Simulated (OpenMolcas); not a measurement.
V3+ (d2) in a complex was computed by SS-CASPT2, IPEA 0.25 Eh, imaginary shift 0.1 Eh with the d shell active (OpenMolcas, ANO-RCC-VDZP on the metal). Its lowest spin-free states, and all those of the highest spin:

```
2S+1  Degeneracy  E (cm-1)
   3           3         0
   1           3      7030
   1           2      7370
   1           1     17980
   3           3     32060
   3           3     40670
   1           3     41490
   1           3     44280
   3           1     66220
   1           2     76040
   1           1     86910
```

Q: Is the site octahedral, tetrahedral or cube-like, axial, or of lower symmetry?

A: The states with 2S+1 = 3 have orbital degeneracies 3, 3, 3, 1. Threefold states need a cubic site. For d2 at this spin an octahedron puts the threefold T1 below the threefold T2 and a tetrahedron or cube puts the single A2 below the threefold T2, so the site is octahedral. The run had V3+ with 6 ligands (cyanide (C-bound)) in octahedral coordination (Oh) at 2.02 Å. A charge of +0.5 e stands 2.6 Å behind each ligand. Ligand basis ANO-RCC-VDZP.

Roots that are degenerate in the reference are averaged as groups; the widest CASPT2 spread within a group is 800 cm-1 (the 3-fold group of multiplicity 3 near 32100 cm-1 above the lowest state of its run). Shifts and gaps below about the spread of the groups concerned are not significant. Over all roots computed the reference weight is 0.55 to 0.56; a low but even weight reflects the number of correlated electrons. An orbital triplet at a regular site is open to Jahn-Teller coupling, which can distort the site and quench the lowest spin-orbit gaps and is left out. The least metal-like active orbital is 82 % on the metal (Löwdin) and no ligand orbital is active, so the numbers are rough. Ligand-to-metal charge-transfer states are missing. With cyanide B can be far above the real value. With no ligand orbital active B as a rule stays too high, so bands that hang on it stand too high and its fall with covalency is understated. With one d shell and no ligand orbital active, 10Dq can be off by a tenth or more. No π* orbital is active, which lowers the field, and the bond length is a model value, so 10Dq can be off either way by tens of per cent, and charge-transfer states below the high d-d states are missing. No measured value stands beside these numbers; the geometry is a model, was not optimised and need not be the one that this ion takes.

The OpenMolcas run behind this (13 atoms in its input) took 10 min of wall time on one thread of Intel Xeon Platinum 8488C (Sapphire Rapids). The command was `OMP_NUM_THREADS=1 MOLCAS_MEM=2457 MOLCAS_PROJECT=a pymolcas a.inp > a.log`. The host was shared with other jobs, which can slow a run.
